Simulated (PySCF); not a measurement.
**CH10FGeNSi2**

CH10FGeNSi2 is a small molecule (built as: C site whose three back bonds go to NHSiH3, GeH3, H), neutral, singlet. The structure, one conformer, was relaxed in the gas phase by PBE0-D3(BJ)/def2-SVP. No frequency run checks that it is a minimum.

SMILES: F[SiH2][CH]([GeH3])N[SiH3]

| atom | x (Å) | y (Å) | z (Å) |
| --- | --- | --- | --- |
| C1 | -0.268 | -0.260 | 0.270 |
| N2 | 0.802 | 0.372 | -0.493 |
| Si3 | 2.351 | -0.342 | -0.809 |
| Ge4 | -0.796 | 0.928 | 1.767 |
| Si5 | -1.665 | -0.767 | -0.872 |
| F6 | -2.160 | 0.608 | -1.601 |
| H7 | 0.114 | -1.179 | 0.753 |
| H8 | 0.503 | 1.173 | -1.039 |
| H9 | 2.995 | -0.726 | 0.486 |
| H10 | 2.294 | -1.586 | -1.646 |
| H11 | 3.163 | 0.686 | -1.522 |
| H12 | -1.123 | 2.314 | 1.184 |
| H13 | -2.028 | 0.384 | 2.520 |
| H14 | 0.396 | 1.050 | 2.733 |
| H15 | -2.831 | -1.350 | -0.149 |
| H16 | -1.179 | -1.684 | -1.943 |

Shieldings: GIAO PBE0/pcSseg-1. Shifts are against computed references at the same level: C TMS (σ 184.4 ppm), H TMS (σ 31.27 ppm), Si TMS (σ 352.0 ppm). Core levels by delta-SCF with SCAN, pcX-2 on the ionised atom and pcseg-1 elsewhere, spin-free X2C (2p3/2 is the spin-free 2p value less a third of a first-order spin-orbit splitting); from the vacuum level, for chosen atoms.

Give the shieldings and core levels atom by atom.


| atoms | bonded to | σ (ppm) | δ (ppm) | core level (eV) |
| --- | --- | --- | --- | --- |
| C1 | 1 Ge + 1 N + 1 Si + 1 H | 153.7 | 30.7 | 1s 291.01 |
| N2 | 1 C + 1 Si + 1 H | 263.6 | - | 1s 404.59 |
| Si3 | 1 N + 3 H | 406.4 | -54.4 | 2p3/2 107.02 |
| Ge4 | 1 C + 3 H | 1553.2 | - | - |
| Si5 | 1 C + 1 F + 2 H | 347.8 | 4.2 | 2p3/2 107.65 |
| F6 | 1 Si | 404.2 | - | 1s 692.17 |
| H7 | 1 C | 29.37 | 1.90 | - |
| H8 | 1 N | 31.27 | -0.01 | - |
| H9 H10 H11 | 1 Si | 26.65 | 4.62 | - |
| H12 H13 H14 | 1 Ge | 27.21 | 4.05 | - |
| H15 | 1 Si | 26.10 | 5.17 | - |
| H16 | 1 Si | 26.04 | 5.23 | - |

Values are those of this one static structure, with the three H of a rotating XH3 group averaged; atoms that internal rotation interchanges would show their mean in an NMR spectrum.

Which of Si3, Si5 holds its core electrons tightest, and by how much against the loosest?

Si5 (bonded to 1 C + 1 F + 2 H), by 0.63 eV over Si3 (bonded to 1 N + 3 H).

By CAM-B3LYP/def2-SVPD (TDDFT singlets, Tamm-Dancoff triplets, ionisation by delta-SCF), where does absorption start, and what does vertical ionisation take?

The lowest singlet lies at 5.46 eV (f 0.007), the strongest of the first 6 at 6.70 eV (f 0.142), the lowest triplet at 5.19 eV; vertical ionisation takes 8.44 eV.

Shieldings and excitations lack spin-orbit coupling, which matters at and next to atoms heavier than Zn.

Timing: 3 timed runs behind this (inputs of 16 atoms) took 31 s to 1.8 min of wall time each, on one thread of Arm Neoverse V2. Of these: PBE0/pcSseg-1 NMR shielding, 31 s; TDDFT CAM-B3LYP/def2-SVPD, 1.8 min. This isn't a like-for-like benchmark. The hosts were shared, so the times are rough.
